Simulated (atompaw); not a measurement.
# Logarithmic derivatives: fluorine, PAW (atompaw)

- Element: fluorine (F)
- Generator: atompaw 4.2.0.5
- Type: PAW
- Functional: LDA (PW92)
- Relativity: non-relativistic
- Frozen core: [He]
- Valence charge: 7
- Reference configuration: 2s2 2p4.5 (charge +0.5)
- Partial waves: 2s (bound): rc 1.70 bohr; 2s channel at 1.7 Ry: rc 1.70 bohr; 2p (bound): rc 1.70 bohr; 2p channel at -0.9 Ry: rc 1.70 bohr; 3d channel at 0.4 Ry: rc 1.70 bohr; 3d channel at 1.85 Ry: rc 1.55 bohr
- Local potential: vpsmatchnc scheme with l = 3 at 0 Ry, radius 1.40 bohr
- Core correction: smooth core density matched at 1.40 bohr
- Augmentation charge: sinc compensation charge, radius 1.55 bohr; PAW radius 1.70 bohr; waves and projectors: custom polynom vanderbiltortho

The phase is arctan(r·u′/u) with u = r·R(r), unwrapped; energies in Ry, scanned from -5 to 5 Ry. A pole is an energy at which the radial function vanishes at the test radius. The pseudo phase is shifted by a multiple of π to meet the all-electron one at the reference energy, and phase errors are pseudo minus all-electron; the curves can meet again beyond the range given. Levels narrower than the energy grid can be missing from the lists of poles.

```
channel  radius (bohr)  reference energy (Ry)  poles, all-electron  poles, pseudo  unbroken range about the reference energy with phases within 0.05 rad  phase error 1 Ry above the reference energy (rad)
      s           1.70                  -2.78                -2.08          -2.08                                                        the whole range                                             -0.000
      p           1.70                  -1.43                -0.70          -0.70                                                        the whole range                                             +0.000
      d           1.70                   0.40                 none           none                                                        the whole range                                             -0.000
```

Phases in the p channel:

```tsv
E (Ry)	all-electron	pseudo
-5.00	1.274	1.274
-4.76	1.263	1.263
-4.52	1.251	1.251
-4.28	1.237	1.237
-4.04	1.221	1.221
-3.80	1.201	1.202
-3.56	1.178	1.178
-3.32	1.149	1.149
-3.08	1.112	1.112
-2.84	1.061	1.061
-2.60	0.988	0.988
-2.36	0.873	0.873
-2.12	0.667	0.667
-1.88	0.249	0.249
-1.64	-0.467	-0.467
-1.40	-1.043	-1.043
-1.16	-1.332	-1.332
-0.92	-1.484	-1.484
-0.68	-1.579	-1.579
-0.44	-1.644	-1.644
-0.20	-1.695	-1.695
0.04	-1.737	-1.737
0.28	-1.774	-1.774
0.52	-1.808	-1.808
0.76	-1.842	-1.841
1.00	-1.876	-1.875
1.24	-1.912	-1.911
1.48	-1.951	-1.950
1.72	-1.995	-1.994
1.96	-2.046	-2.044
2.20	-2.106	-2.103
2.44	-2.178	-2.174
2.68	-2.268	-2.262
2.92	-2.383	-2.372
3.16	-2.530	-2.514
3.40	-2.718	-2.694
3.64	-2.950	-2.916
3.88	-3.212	-3.170
4.12	-3.475	-3.428
4.36	-3.706	-3.661
4.60	-3.894	-3.853
4.84	-4.040	-4.003
```

The atompaw run behind this took 0.91 s of wall time on one thread (processor not recorded).
